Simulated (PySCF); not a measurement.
Elements from their core levels

Each list gives some spinor energies −ε (eV) of one atom in a molecule, from two-component X2C with screened spin–orbit coupling (PySCF, all-electron basis; functional named). −ε mostly falls short of gas-phase binding energies, by a few per cent for deep levels and by more for shallow ones, less so with hybrids; a charge shifts all levels by some eV.

A (PBE0, charge -1): 4p1/2 456.0, 4d5/2 224.2, 5p1/2 47.4

B (PBE0, charge 0): 3s 247.3, 3p1/2 185.6, 3p3/2 178.7, 3d3/2 71.7, 3d5/2 70.6

C (PBE0, charge 0): 3p1/2 513.0, 3d3/2 312.8, 4p3/2 53.7

D (PBE0, charge 0): 3p3/2 748.9, 3d5/2 521.3, 4p1/2 112.5, 4p3/2 103.8, 4d5/2 35.1

E (PBE, charge 0): 3s 212.3, 3p3/2 150.0, 3d3/2 52.6, 3d5/2 51.8

F (PBE0, charge 0): 3s 861.1, 3p1/2 741.5, 4d5/2 28.3

Question: Name the element of each list.

Answer: 
A: tantalum, in SMILES [Cl][Ta-]([Cl])([Cl])([Cl])([Cl])[Cl], [Cl₆Ta]-
B: bromine, in SMILES BrB, BBrH₂
C: rhodium, in SMILES C[c-]12->[Rh+]345(<-[C-]#[O+])(<-[C-]#[O+])<-[cH]([cH]->3[cH]->41)[cH]->52, C₈H₇O₂Rh
D: antimony, in `[CH2]([SbH][BH2])C`, C₂H₈BSb
E: selenium, in MeSiCl2(SeBu) (C(CCC)[Se][Si](C)(Cl)Cl, C₅H₁₂Cl₂SeSi)
F: tin, in SMILES [H][Sn]([CH3])([CH3])[F], C₂H₇FSn

Cost: 6 timed runs behind this (inputs of 4 to 21 atoms) needed 16 s to 15 min of wall time each (median 3 min), on one thread of Arm Neoverse V1 or Intel Xeon Platinum 8488C. The hosts were shared, so the times are rough.
